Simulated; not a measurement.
Method: scalar-relativistic Kohn-Sham, LB94 model potential, spin-unpolarised, spherical densities, finite nucleus; Fermi nuclear charge, rms radius of each element as measured or else 0.836 A^(1/3) + 0.57 fm; computed with a radial shooting solver on a logarithmic mesh with Libxc functionals. Response by self-consistent Sternheimer equations with the Hartree and adiabatic LDA kernel, the relativistic mass of each level held fixed and spin-orbit coupling left out. Estimate the static dipole polarisabilities of S5+ ([Ne] 3s1) and S2+ ([Ne] 3s2 3p2) and the C6 coefficients of the three pairs.

Answer. alpha = 2.282 and 7.239 bohr^3; C6 = 2.284 (S5+-S5+), 7.687 (S5+-S2+), 26.06 (S2+-S2+) hartree bohr^6.

Time and hardware: of two timed runs behind this, the shorter took 0.17 s of wall time and the longer 0.22 s, on one thread (processor not recorded).
